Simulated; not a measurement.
Reactions of CH4ClNOSi, SMILES `N=C(Cl)[SiH2]O`.

Program: an electronic-structure code. Geometries: PBE0-D4/def2-TZVP. ΔE: electronic, gas phase. CCSD(T)/CBS is the MP2 limit (def2-TZVPP, def2-QZVPP) plus CCSD(T) − MP2 in def2-TZVPP, frozen cores. This one scheme is used for every species, atoms too. For atomizations the MP2-based limit and the directly extrapolated one differ by several kJ/mol either way, and by 10 to 25 for some Ge, Se and Sn compounds, so smaller differences from it don't rank the levels. DFT in def2-TZVPP. Open shells (•) are unrestricted, without spin–orbit coupling. Spin–orbit coupling would lower the free atoms: a little for C, Cl, O, Si. Bonds to Ge are less sure, by a few kJ/mol each and by 10 to 20 or more in all where they break to atoms, as the def2 sets lack core-valence functions. Scalar relativity is left out up to krypton. One conformer a species, not always the lowest.

```
                                                               reaction  B2PLYP (kJ/mol)  CCSD/CBS(def2) (kJ/mol)
                      `N=C(Cl)[SiH2]O` + `BO` → `BOC(=N)Cl` + `O[SiH3]`               76                       80
        `N=C(Cl)[SiH2]O` + `CN[SiH2]O` → `CN([SiH2]O)[SiH2]O` + `N=CCl`              -47                      -52
                               `N=C(Cl)[SiH2]O` → `N=C(O)Cl` + `[SiH2]`              351                      357
                                  `N=C(Cl)[SiH2]O` → `N=CCl` + `O[SiH]`              196                      200
                     `N=C(Cl)[SiH2]O` → C• + Cl• + 4 H• + N• + O• + Si•             3210                     3183
                  `N=C(Cl)[SiH2]O` + SiH₄ → `N=C(Cl)[SiH2][SiH3]` + H₂O              115                      105
                    `N=C(Cl)[SiH2]O` + `CC=O` → `O=CC[SiH2]O` + `N=CCl`               10                        8
    `N=C(Cl)[SiH2]O` + `S[SiH](Cl)Cl` → `O[SiH2]S[SiH](Cl)Cl` + `N=CCl`              -56                      -61
`N=C(Cl)[SiH2]O` + `F[Si](S)(Cl)Cl` → `O[SiH2]S[Si](F)(Cl)Cl` + `N=CCl`              -55                      -59
     `N=C(Cl)[SiH2]O` + `C[NH][GeH3]` → `C[N]([GeH3])[SiH2]O` + `N=CCl`              -56                      -61
```

(1) Give the CCSD(T)/CBS values in the same order. (An estimate is asked.)

Largest T1 diagnostic: 0.016, for `O[SiH]`.

Answers

(1) Computed: 82, -51, 361, 204, 3252, 102, 8, -61, -59, -59 kJ/mol.

Wall times of runs on species here (3 to 15 atoms): PBE0-D4/def2-TZVPP single point (21 runs), 0.2 to 10 s each on 2 to 4 threads, plus one NVIDIA H100 GPU for 4 of the runs; CCSD(T)/def2-TZVPP single point (21 runs), 0.3 s to 5.7 min each on 2 to 4 threads, plus one NVIDIA H100 GPU for 5 of the runs; MP2/def2-QZVPP single point (13 runs), 4.3 to 36 s each on 2 to 4 threads, plus one NVIDIA H100 GPU for 4 of the runs; PBE0-D4/def2-TZVP vibrational analysis (15 runs), 0.8 s to 3.9 min each on 2 to 4 threads. They ran on various AMD EPYC, Arm Neoverse and Intel Xeon processors (where recorded). Some hosts and some GPUs were shared with other jobs. The program was a development build.
